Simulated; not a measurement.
Successive ionisation energies (eV) of one element, from differences of total energies of ions in their ground configurations, starting at charge 0: 8.380, 17.058, 20.774, 27.298, 77.506, 98.145, 119.79, 142.38, 165.83, 190.10, 215.14, 240.92, 267.40. Calculated with a radial shooting solver on a logarithmic mesh with Libxc functionals: non-relativistic Kohn-Sham, LDA (Slater exchange, Perdew-Wang correlation), spin-unpolarised, spherical densities, point nucleus; relativity is left out, which matters for an element this heavy. Which element is it?

Answer. Rutherfordium (Z = 104). The first species listed is Rf in [Rn] 5f14 6d2 7s2, the last Rf12+ in [Rn] 5f6.

Time and hardware: 14 timed runs behind this took 0.18 to 5.8 s of wall time each (median 0.18 s), on one thread (processor not recorded).
